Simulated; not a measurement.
Results of a calculation; reference values are marked as such.
Kinetic energies: the exact non-interacting value of the Kohn-Sham orbitals and orbital-free approximations, in hartree. Species: Fr+ [Rn]; Fr [Rn] 7s1; Tc+ [Kr] 4d5 5s1; Cs [Xe] 6s1. Level of theory: non-relativistic Kohn-Sham, PBE, spin-polarised, spherical densities, point nucleus (a radial shooting solver on a logarithmic mesh with Libxc functionals). Every spin shell is full or empty, so the densities are truly spherical. Functionals are evaluated on that one density, not self-consistently.

\begin{tabular}{lrrrr}
functional & Fr+ & Fr & Tc+ & Cs \\ \hline
exact & 22474.7 & 22474.8 & 4204.27 & 7553.42 \\
Thomas-Fermi & 21469 & 21469 & 3971.9 & 7163.0 \\
von Weizsacker & 7733.7 & 7733.7 & 1837.7 & 3042.6 \\
TF + vW & 29202 & 29202 & 5809.6 & 10206 \\
TF + vW/9 & 22328 & 22328 & 4176.1 & 7501.1 \\
TF + vW/5 & 23015 & 23015 & 4339.4 & 7771.5 \\
APBEK & 22489 & 22489 & 4210.4 & 7560.5 \\
revAPBEK & 22518 & 22518 & 4218.6 & 7573.3 \\
Perdew 92 & 22329 & 22330 & 4176.5 & 7501.7 \\
Thakkar & 22298 & 22298 & 4183.1 & 7506.2 \\
Pearson & 22296 & 22296 & 4164.2 & 7484.6 \\
LKT & 25942 & 25942 & 5060.7 & 8948.9 \\
PG1 & 25176 & 25176 & 4879.0 & 8647.5 \\
Ernzerhof & 22373 & 22373 & 4188.9 & 7520.8 \\
\end{tabular}

Time and hardware: 4 timed runs behind this took 0.29 to 0.45 s of wall time each, on one thread (processor not recorded).
